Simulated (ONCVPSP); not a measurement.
## Cm (Z = 96), ONCV: configuration errors across variants

| Item | Value |
| --- | --- |
| Element | Cm |
| Generator | ONCVPSP 4.0.1 |
| Type | optimised norm-conserving Vanderbilt (ONCV) |
| Functional | PBE |
| Relativity | scalar-relativistic |
| Frozen core | [Xe] 4f14 5d10 |
| Valence charge | 18 |
| Reference configuration | 5f6 6s2 6p6 6d2 7s2 |
| Partial waves | 6s+7s: rc 2.50 bohr, ncon 4, nbas 9, qcut 4.6 1/bohr, 2 projectors; 6p: rc 2.40 bohr, ncon 4, nbas 7, qcut 6.7 1/bohr, 2 projectors, debl 4 Ha; 6d: rc 3.85 bohr, ncon 4, nbas 9, qcut 3.2 1/bohr, 1 projector; 5f: rc 1.30 bohr, ncon 4, nbas 9, qcut 12.4 1/bohr, 1 projector |
| Local potential | polynomial inside 1.25 bohr (lpopt 5, dvloc0 0 Ha) |
| Core correction | none |

All-electron excitation energies from the reference (eV): (1) 5f7 6s2 6p6 6d1 7s2 -6.299; (2) 5f7 6s2 6p6 6d1 7s1 0.843; (3) 5f7 6s2 6p6 6d1 7s0 13.675; (4) 5f8 6s2 6p6 6d1 7s0 -0.716.

A true bound ghost makes a file unfit for plane-wave use even where its test errors are small: the radial tests pick states by their node count and pass the ghost by.

Errors AE − PS in meV (a dash: test not solved or not reliable):

| change | (1) | (2) | (3) | (4) | bound ghosts | GHOST(+) flags above zero |
| --- | --- | --- | --- | --- | --- | --- |
| base | -206 | -163 | -113 | -329 | s | p, d |
| local potential polynomial inside 1.25 bohr (lpopt 5, dvloc0 -2.5 Ha) | -195 | -153 | -104 | – | s | p, d |
| local potential polynomial inside 1.25 bohr (lpopt 5, dvloc0 -1 Ha) | -202 | -159 | -109 | -318 | s | p, d |
| local potential polynomial inside 1.25 bohr (lpopt 5, dvloc0 0.5 Ha) | -210 | -166 | -116 | -337 | s | p, d |
| local potential polynomial inside 1.25 bohr (lpopt 5, dvloc0 2 Ha) | -237 | -193 | -144 | -422 | s | p, d |
| local potential polynomial inside 1.25 bohr (lpopt 5, dvloc0 3 Ha) | -138 | -91 | -35 | -188 | s | p, d |
| local potential polynomial inside 1.25 bohr (lpopt 5, dvloc0 5 Ha) | -207 | -153 | -92 | -283 | s | p, d |
| local potential polynomial inside 1.25 bohr (lpopt 5, dvloc0 6.5 Ha) | -171 | -136 | -96 | -294 | s | p, d |
| local potential polynomial inside 1.25 bohr (lpopt 5, dvloc0 7.5 Ha) | -185 | -146 | -100 | -299 | none | s, p, d |

(1) Give the same row for: local potential polynomial inside 1.25 bohr (lpopt 5, dvloc0 9 Ha).

Answers

(1) -192, -150, -102, -307; bound ghosts: none; GHOST(+) flags above zero: s.

Timing: 10 timed runs behind this needed 4.7 to 5.5 s of wall time each (median 5.2 s), on one thread (processor not recorded).
